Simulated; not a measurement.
Values are calculated unless marked as measured or tabulated.
All-electron atom: No in [Rn] 5f14 7s1 7p1 (not the ground configuration).

Level of theory: Dirac Kohn-Sham, PBE, spin-unpolarised, spherical densities, finite nucleus; open shells fill j = l - 1/2 first; Fermi nuclear charge, rms radius 5.9 fm (estimated from 0.836 A^(1/3) + 0.57 fm) (a radial shooting solver on a logarithmic mesh with Libxc functionals).

Energy parts (eV):
part                       energy
total                 -1000279.87
kinetic                1306421.03
electron-nucleus      -2658499.36
Hartree                 367669.79
exchange-correlation    -15871.33

Orbitals (lengths in bohr, moments of r in powers of bohr; <r^-3> diverges for s and p1/2):
orbital  occ.  eigenvalue (eV)  <r^-3>
1s1/2       2        -149468.9       -
2s1/2       2        -29076.58       -
2p1/2       2        -28190.63       -
2p3/2       4        -21704.58   51770
3s1/2       2        -7569.532       -
3p1/2       2        -7152.060       -
3p3/2       4        -5617.832   13450
3d3/2       4        -4961.776    2419
3d5/2       6        -4671.734    1739
4s1/2       2        -2036.440       -
4p1/2       2        -1839.853       -
4p3/2       4        -1419.690    3757
4d3/2       4        -1110.126   648.4
4d5/2       6        -1036.428   451.6
4f5/2       6        -628.4950   118.3
4f7/2       8        -607.7807   109.0
5s1/2       2        -470.5350       -
5p1/2       2        -388.0605       -
5p3/2       4        -277.4787   980.9
5d3/2       4        -156.9510   146.1
5d5/2       6        -140.7310   99.48
5f5/2       6          -8.3780   14.12
5f7/2       8          -6.0447   12.43
6s1/2       2         -64.6750       -
6p1/2       2         -40.0348       -
6p3/2       4         -23.5472   131.4
6d3/2       0          -1.4217   4.530
6d5/2       0          -0.9850   2.359
7s1/2       1          -4.9654       -
7p1/2       1          -1.9207       -
7p3/2       0          -1.2114   5.742

The highest occupied level is 7p1/2 at -1.921 eV. The electron density at the nucleus is 1.449e+07 e/bohr^3.

Run on one thread of a shared host, so times are rough (Arm Neoverse V2): 0.23 s of CPU time, 0.23 s wall, 16 iterations on 2440 mesh points.
